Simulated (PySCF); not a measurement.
**Computed structure and properties of Eu(NC)3**

System: Eu(NC)3 (singlet in the valence; each metal's 4f electrons, 6 of them, lie in its core potential, out of spins and levels); start: template (D3h). Method: PySCF 2.14.0, RKS PBE0, Eu lcecp-1-SVP with ECP52, N def2-SVP, C def2-SVP; non-relativistic Hamiltonian with scalar-relativistic core potentials where named; density fitting; no spin-orbit coupling.

Input of the relaxation:

```python
mol = gto.M(atom='''
Eu     0.00000    -0.00000     0.00000
N      2.36685    -0.00005    -0.00000
C      3.54685    -0.00007    -0.00000
N     -1.18339     2.04978     0.00000
C     -1.77336     3.07169     0.00000
N     -1.18347    -2.04973    -0.00000
C     -1.77348    -3.07163    -0.00000''',
    basis={'Eu': 'lcecp-1-SVP', 'N': 'def2-SVP', 'C': 'def2-SVP'},
    ecp={'Eu': 'lcecp-1-SVP'},
    charge=0, spin=0)
mf = dft.RKS(mol, xc='PBE0')
mf.grids.atom_grid = (50, 194)  # f atoms: unpruned, at least (60, 302)
mf = mf.density_fit()  # fitting sets: Eu AutoAux, N def2-universal-JKFIT, C def2-universal-JKFIT
mf.conv_tol = 1e-08; mf.max_cycle = 55
mf.kernel(dm0)  # dm0: converged density of the start geometry
# quasi-Newton relaxation in Cartesian coordinates to a largest gradient under 0.00045 Eh/bohr, steps kept in the point group
```

Run from Python with OMP_NUM_THREADS=2; the lines above give its settings. Where DIIS fails, smearing, a level shift and second-order steps follow.
It took 25 s on 2 threads of Arm Neoverse V1, with other jobs on the host, from the converged density of the start.

Course of the relaxation:

```
step  energy above end (eV)  largest force component within the symmetry (eV/Å)
   0                 0.3497                                               2.298
   1                 0.1194                                               1.185
   2                 0.0036                                               0.175
   3                 0.0000                                               0.019
   4                 0.0000                                               0.002
```

Relaxed geometry (D3h):

```xyz
7

Eu    0.0000    0.0000    0.0000
N     2.2361    0.0000    0.0000
C     3.4232   -0.0001    0.0000
N    -1.1180    1.9366    0.0000
C    -1.7115    2.9646    0.0000
N    -1.1181   -1.9365    0.0000
C    -1.7117   -2.9645    0.0000
```

```csv
contact,Å
Eu1–N2 (NC),2.236
Eu1–N4 (NC),2.236
Eu1–N6 (NC),2.236
```

On the finer grid (75, 302):

| Property | Result |
| --- | --- |
| HOMO | -8.72 eV |
| LUMO | -3.49 eV |
| Dipole about the centre of mass | 0.00 D |
| Set of Mulliken populations of Eu1 outside the core potential | s 2.20, p 6.25, d 1.08, f 0.07 |
| D3(BJ) dispersion energy (not in the energies) | -0.168 eV |

| atom | Mulliken (e) | Löwdin (e) | spin (e) |
| --- | --- | --- | --- |
| Eu1 | 1.40 | 0.91 | 0.00 |
| N2 | -0.37 | -0.25 | 0.00 |
| C3 | -0.10 | -0.05 | 0.00 |
| N4 | -0.37 | -0.25 | 0.00 |
| C5 | -0.10 | -0.05 | 0.00 |
| N6 | -0.37 | -0.25 | 0.00 |
| C7 | -0.10 | -0.05 | 0.00 |

The 4f levels lie in the core potential and are missing. Their spin isn't counted.

On the grid (50, 194), as all that follows. Harmonic modes: a minimum within the noise of the softest modes; lowest -18 cm⁻¹ (negative: unstable), highest 2152 cm⁻¹, zero-point energy 0.531 eV.

Taking off one NC (charge -1, singlet; the rest: singlet) in vacuum, both parts rigid, costs 8.86 eV; the small basis without counterpoise inflates it. Most of it is the attraction of opposite charges; other ways to part are cheaper, and one spin state was tried for the rest.

Rigid scan of NC along the line from its metal:

| distance to N2 (Å) | energy (eV) |
| --- | --- |
| 1.94 | 0.934 |
| 2.04 | 0.360 |
| 2.14 | 0.078 |
| 2.24 | 0.000 |
| 2.34 | 0.061 |
| 2.44 | 0.214 |
| 2.64 | 0.676 |
| 2.94 | 1.498 |
| 3.34 | 2.519 |
| 3.84 | 3.504 |

One start shape was tried, so this needn't be the lowest isomer.

An lcecp potential fixes the number of 4f electrons, so in runs with it no electron can move into or out of that shell.
